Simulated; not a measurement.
Redistribution: C3H4F2 + CHBr2Cl → C2HClF2 + C2H4Br2

Species: C3H4F2 `C/C(F)=C/F`, singlet; CHBr2Cl `ClC(Br)Br`, singlet; C2HClF2 `F/C=C(\F)Cl`, singlet; C2H4Br2 (1,1-dibromoethane) `CC(Br)Br`, singlet. The partners trade CH3 for Cl; both sit on C, so the bond types are kept.

Shapes, held fixed at every level: PBE0-D4/def2-TZVP. Programs: an electronic-structure code. Electronic energies: no zero-point or thermal term.

| level | kind | ΔE (kJ/mol) | less CCSD(T)/def2-TZVPP |
| --- | --- | --- | --- |
| HF/def2-TZVPP | Hartree–Fock | -6.4 | +2.6 |
| PBE-D4/def2-TZVPP | GGA | -6.9 | +2.1 |
| PBE0-D4/def2-TZVPP | global hybrid | -7.9 | +1.1 |
| wB97X-V/def2-TZVPP | range-separated hybrid | -7.5 | +1.5 |
| B2PLYP/def2-TZVPP | double hybrid | -6.1 | +2.9 |
| MP2/def2-TZVPP | perturbation theory | -8.9 | +0.1 |
| CCSD/def2-TZVPP | coupled cluster or CI | -8.4 | +0.6 |
| CCSD(T)/def2-TZVPP | coupled cluster or CI | -9.0 | 0.0 |

The highest level, CCSD(T)/def2-TZVPP, gives ΔE = -9.0 kJ/mol; the levels span -9.0 to -6.1. The column of differences is taken from that level and isn't an error. No measured value is set beside it here. Relativity is left out for Br unless named. Correlated rows may include outer-core shells of Br, which these sets cover unevenly.

Cost: 23 timed runs behind this (inputs of 5 to 9 atoms) took 0.85 s to 2.3 min of wall time each (median 4.4 s), on 2 to 4 threads of Arm Neoverse V1 or Arm Neoverse V2 (where recorded). Some hosts were shared, and the program was a development build.
